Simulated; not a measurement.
Consider the formal exchange of groups at a Zn–C bond: `CC[C](=O)[ZnH]` + `CO[SiH3]` → `[SiH3][O][ZnH]` + `CCC(C)=O`.

Calculated with an electronic-structure code (gas phase, PBE0-D4/def2-TZVP geometries, no zero-point term in ΔE). CBS: MP2 limit from def2 TZ/QZ plus the TZ coupled-cluster correction, frozen cores. DFT in def2-TZVPP. Scalar relativity is left out up to krypton. One conformer a species, not always the lowest.

| species | r2SCAN energy (Eh) |
| --- | --- |
| `CC[C](=O)[ZnH]` | -1972.46796 |
| `CO[SiH3]` | -406.41389 |
| `[SiH3][O][ZnH]` | -2146.52873 |
| `CCC(C)=O` | -232.42387 |

(1) Work out ΔE.

Largest T1 diagnostic among the species: 0.016.

## Answers

(1) ΔE = (-2146.52873) + (-232.42387) − (-1972.46796) − (-406.41389) = -0.07075 Eh = -185.8 kJ/mol. CCSD(T)/CBS gives -190.6 kJ/mol.

From PBE to PBE0 (25 % exact exchange), in def2-TZVPP and without D4, ΔE moves by −12.3 kJ/mol.

Wall-clock times of runs on species here: PBE0-D4/def2-TZVP vibrational analysis (3 runs), 38 s to 2.9 min each. They ran on 2 to 4 threads of Intel Xeon at 2.8 GHz (where recorded). Some shared hosts; development build.
